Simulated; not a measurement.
Calculated with an electronic-structure code (gas phase, PBE0-D4/def2-TZVP geometries, no zero-point term in ΔE). CCSD(T)/CBS is the MP2 limit (def2-TZVPP, def2-QZVPP) plus CCSD(T) − MP2 in def2-TZVPP, frozen cores. This one scheme is used for every species. DFT in def2-TZVPP. For Br outer-core shells are correlated without core-valence functions, which leaves a few kJ/mol of doubt a bond. Scalar relativity is left out up to krypton. Each species was taken in one conformer, which may not be the lowest.

`Cl[SiH2]B1CN1` + HBr → `BrB1CN1` + `[SiH3]Cl`  (cleavage of the B–Si bond)

`Cl[SiH2]B1CN1`:

Cartesian coordinates in Å:
```
Cl 0.229 -3.073 -0.047
Si 1.049 -1.291 -0.693
B -0.010 0.207 0.063
C -1.347 0.959 0.408
N 0.016 1.396 0.686
H 0.994 -1.281 -2.177
H 2.472 -1.286 -0.269
H -1.950 0.660 1.264
H -1.895 1.512 -0.352
H 0.442 2.195 1.118
```

HBr:

Cartesian coordinates in Å:
```
Br 0.032 -0.289 0.648
H -0.032 0.289 -0.648
```

`BrB1CN1`:

```xyz
7

Br   -1.601    1.643   -1.477
B    -0.494    0.481   -0.491
C     0.308    0.048    0.761
N     0.168   -0.683   -0.519
H    -0.184   -0.395    1.627
H     1.293    0.460    0.977
H     0.510   -1.553   -0.879
```

`[SiH3]Cl`:

```xyz
5

Si    0.126    0.015   -0.019
Cl   -1.889   -0.227    0.292
H     0.482    1.422    0.273
H     0.426   -0.310   -1.433
H     0.855   -0.901    0.887
```

```tsv
level	ΔE (kJ/mol)
BLYP-D4	-65.7
CAM-B3LYP-D4	-68.9
ωB97X-V	-68.8
PBE	-64.5
BLYP	-68.5
HF/def2-TZVPP	-81.4
CCSD(T)/def2-TZVPP	-71.1
CCSD/CBS(def2)	-71.6
```

Problem. What does CCSD(T)/CBS give? (An estimate is asked.)

Solution. Computed: -70.7 kJ/mol. The listed levels differ from it by 5.0, 1.8, 1.9, 6.2, 2.2, -10.7, -0.4, -0.9 kJ/mol.

Largest T1 diagnostic among the species: 0.013.

From PBE to PBE0 (25 % exact exchange), in def2-TZVPP and without D4, ΔE moves by −3.2 kJ/mol. Leaving LDA and LC-ωPBE aside and taking each functional with its dispersion term where it has one, the values, not all of them listed here, spread over 11.1 kJ/mol, from B2PLYP to PBE-D4.

CCSD(T)/CBS has its own doubt, a few kJ/mol and more with outer-core shells, so smaller differences from it don't rank the levels.

Wall times of runs on species here (2 to 10 atoms): BLYP-D4/def2-TZVPP single point (4 runs), 0.44 to 2.2 s each; PBE0-D4/def2-TZVPP single point (4 runs), 0.5 to 3.1 s each; B3LYP-D4/def2-TZVPP single point (4 runs), 0.55 to 4.9 s each; PBE0-D4/def2-TZVP relaxation (4 runs), 2.5 to 24 s each; MP2/def2-QZVPP single point (2 runs), 16 to 20 s each; PBE0-D4/def2-TZVP vibrational analysis (4 runs), 3.5 s to 2.3 min each. They ran on 2 to 4 threads of various AMD EPYC and Arm Neoverse processors (where recorded). Some hosts were shared, and the program was a development build.
